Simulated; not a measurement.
A geometry optimisation was started from the structure below. C3H10Si (intended: SMILES CC[SiH2]C), H11 moved onto C4.

```xyz
14

C      1.6057     0.5252    -0.4934
C      1.0129     0.2202     0.8762
Si    -0.4997    -0.8782     0.7330
C     -1.8631     0.0155    -0.1781
H      2.5136     1.1525    -0.3717
H      0.8749     1.0815    -1.1176
H      1.8923    -0.4159    -1.0097
H      1.7710    -0.2988     1.4996
H      0.7246     1.1677     1.3782
H     -0.1496    -2.1103     0.0111
H     -1.4804    -1.0344    -0.2532
H     -2.0947     0.9664     0.3442
H     -2.7695    -0.6234    -0.2025
H     -1.5380     0.2322    -1.2161
```
Charge 0, spin multiplicity 1.

Problem. What does the optimisation end at, by B3LYP (VWN5)/def2-TZVP, restricted?

Solution. After 19 energy evaluations the energy has fallen by 92.4 kcal/mol and it ends as a complex of C2H6Si + CH4 (closest contact H10···H11 2.7 Å), SMILES C.CC[SiH]. Against the start: No longer counted as bonds: Si3–C4 (1.87 → 3.50 Å), Si3–H11 (1.40 → 2.96 Å). The end point (C1): minimum of the loosely bound pieces.

Final geometry:
```xyz
14

C      1.6979     0.4596    -0.3825
C      1.3085     0.1780     1.0725
Si     0.0225    -1.1505     1.5283
C     -2.4026     0.0249    -0.6984
H      2.5368     1.1580    -0.4518
H      0.8642     0.8996    -0.9342
H      1.9806    -0.4597    -0.8983
H      2.1790    -0.2489     1.6125
H      1.0914     1.1066     1.6101
H      0.3384    -2.0695     0.3462
H     -1.6935    -0.7899    -0.8551
H     -2.0623     0.6838     0.1013
H     -3.3726    -0.3904    -0.4297
H     -2.4882     0.5985    -1.6209
```

Another start of this set ends 49.6 kcal/mol lower at this level (the intended structure, SMILES CC[SiH2]C; C1). Distances between the pieces and their soft modes are only loosely converged. Bonds are judged by distance (1.2 times the sum of covalent radii, 1.32 for bridging hydrogen, 1.5 where pieces are held stiffly; atoms across a flat four-ring of two O, N, S or halogen bridges, and doubly bridged s-block atoms, are not joined).
